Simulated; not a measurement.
All-electron atom: Db in [Rn] 5f14 6d3 7s2. All-electron calculation, scalar-relativistic Kohn-Sham, PBE, spin-unpolarised, spherical densities, finite nucleus; Fermi nuclear charge, rms radius 5.96 fm (estimated from 0.836 A^(1/3) + 0.57 fm). Program: a radial shooting solver on a logarithmic mesh with Libxc functionals.

Normalised radial functions P(r) = r R(r), r in bohr:

```
   r/bohr * 6p (the largest magnitude, 0.934, reaches the edge; | marks zero)
 0.001296                             *
 0.001814                             *
 0.002538                             *
 0.003552                             |*
 0.004971                             |*
   0.0069                             | *
 0.009656                             |  *
  0.01351                             |   *
  0.01891                             |    *
  0.02646                             |     *
  0.03702                             |   *
  0.05139                            *|
  0.07192                       *     |
   0.1006                      *      |
   0.1408                             *
   0.1971                             |         *
   0.2736                             |      *
   0.3828                    *        |
   0.5357               *             |
   0.7496                             |     *
    1.049                             |                         *
    1.456                             |                          *
    2.038                             |              *
    2.851                             |    *
     3.99                             |*
    5.583                             *
    7.751                             *
    10.85                             *
    15.18                             *
```

6p: eigenvalue -36.900 eV, 4 radial nodes at r = 0.0497, 0.141, 0.317, 0.695 bohr, <r> = 1.41 bohr, 90 % of the charge inside 2.04 bohr.

Time and hardware: the run behind this took 0.2 s on one thread (processor not recorded).
